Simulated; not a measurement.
A CCSD(T) single point on `CC[O][AlH2]`.

```yaml
crystal:
  periodic: [false, false, false]
  atoms:
    - {symbol: C, position_ang: [-1.291631, 0.970395, 0.183455]}
    - {symbol: C, position_ang: [-0.116649, 0.213356, 0.760454]}
    - {symbol: O, position_ang: [0.178619, -0.919649, -0.011768]}
    - {symbol: Al, position_ang: [1.507586, -1.383583, -0.941139]}
    - {symbol: H, position_ang: [-2.164765, 0.318907, 0.109304]}
    - {symbol: H, position_ang: [-1.547521, 1.823493, 0.817223]}
    - {symbol: H, position_ang: [-1.059080, 1.344986, -0.816652]}
    - {symbol: H, position_ang: [-0.354199, -0.115144, 1.779642]}
    - {symbol: H, position_ang: [0.755655, 0.879029, 0.833651]}
    - {symbol: H, position_ang: [2.756826, -0.410677, -1.023354]}
    - {symbol: H, position_ang: [1.400359, -2.777912, -1.670217]}
basis:
  gaussian: {orbitals: def2-SVP}
correlation: {method: ccsd_t}
```

```sh
$ dft run in.yaml --threads 2 --pin off --events-out ev --progress --plain
```

Log, shortened:

```
Functional definition: HF
943 factors; integrals over basis functions are off by at most 1.1e-3 eV
mean field evaluation 1: about -10784.3474 eV, gradient 3.6e1 eV
mean field evaluation 2: about -10784.3547 eV, gradient 3.6e1 eV
mean field evaluation 4: about -10787.4314 eV, gradient 3.8e0 eV
mean field evaluation 8: about -10787.4742 eV, gradient 8.6e-5 eV
mean field -10787.47420214 eV, -396.4323649159 hartree, gradient 1.3e-6 eV, S^2 0.000000; 0 other end points of the search recorded, 0 dependent functions left out
8 core orbitals not correlated: weight in the atoms' cores, before any rotation towards them, 1.000 or more for the frozen orbitals, at most 0.000 for the correlated occupied ones
reference -10787.47420214 eV, -396.4323649159 hartree; 12, 12 occupied and 75, 75 virtual orbitals, 943 factors
second order -14.65908561 eV of doubles, -0.00000000 eV of singles
cycle   1  -15.42619236 eV  change   -7.7e-1 eV  update   9.4e-2
cycle   2  -15.85490909 eV  change   -4.3e-1 eV  update   2.8e-2
cycle   3  -15.97218791 eV  change   -1.2e-1 eV  update   1.7e-2
cycle   4  -15.96889758 eV  change    3.3e-3 eV  update   4.9e-3
cycle   5  -15.96834324 eV  change    5.5e-4 eV  update   2.3e-3
cycle   6  -15.96858082 eV  change   -2.4e-4 eV  update   7.2e-4
cycle   7  -15.96821462 eV  change    3.7e-4 eV  update   2.5e-4
cycle   8  -15.96818261 eV  change    3.2e-5 eV  update   6.4e-5
cycle   9  -15.96819843 eV  change   -1.6e-5 eV  update   2.0e-5
perturbative correction -0.39663149 eV, -0.0145759386 hartree
Total energy: -10803.83903206 eV, -397.0337613230 hartree
```

It took 6 s on 2 threads of a server CPU on a shared host, with 0.35 GiB of host memory at the peak.

The correlation energy is -16.365 eV, 2.4 % of it from (T); the T1 diagnostic reads 0.0128.
